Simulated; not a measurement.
Values are calculated unless marked as measured or tabulated.
1s eigenvalue (eV) across the periodic table, ions of charge +2 in their NIST ground configurations, period by period with the f blocks last; some elements are not shown. Code: a radial shooting solver on a logarithmic mesh with Libxc functionals. Model: Dirac Kohn-Sham, PBE, spin-unpolarised, spherical densities, finite nucleus; open shells are shared between the two j in proportion to 2j + 1; Fermi nuclear charge, rms radius of each element as measured or else 0.836 A^(1/3) + 0.57 fm.

Be -132.28  B -211.17  C -308.54  N -423.86  O -557.73  F -710.23  Ne -881.43
Mg -1280.1  Al -1532.2  Si -1807.7  P -2108.2  S -2432.2  Cl -2779.7  Ar -3150.9
K -3545.7  Ca -3964.4  Sc -4412.3  Ti -4884.3  V -5380.5  Cr -5901.1  Mn -6446.3  Fe -7016.0  Co -7610.6  Ni -8230.0  Cu -8874.5  Zn -9544.1  Ga -10248  Ge -10978  As -11737  Se -12524  Br -13338  Kr -14179
Rb -15048  Sr -15945  Zr -17831  Nb -18817  Mo -19831  Tc -20874  Ru -21946  Rh -23047  Pd -24177  Ag -25337  Cd -26527  In -27753  Sn -29011  Sb -30302  Te -31624  I -32979  Xe -34366
Cs -35786  Ba -37239  Lu -63161  Hf -65194  Ta -67270  W -69388  Re -71549  Os -73753  Ir -76001  Pt -78293  Au -80631  Hg -83015  Tl -85451  Pb -87934  Bi -90469  Po -93053  At -95691  Rn -98375
Fr -101120  Ra -103910  Lr -153270  Rf -157140  Db -161090  Sg -165130  Bh -169270  Hs -173490
La -38728  Ce -40238  Pr -41787  Nd -43370  Pm -44988  Sm -46640  Eu -48327  Gd -50056  Tb -51809  Dy -53605  Ho -55438  Er -57308  Tm -59217  Yb -61165
Ac -106770  Th -109670  Pa -112640  U -115650  Np -118740  Pu -121880  Am -125090  Cm -128370  Bk -131710  Cf -135120  Es -138600  Fm -142150  Md -145780  No -149480

Cost: 103 timed runs behind this took 0.02 to 2.6 s of wall time each (median 0.13 s), on one thread (processor not recorded).
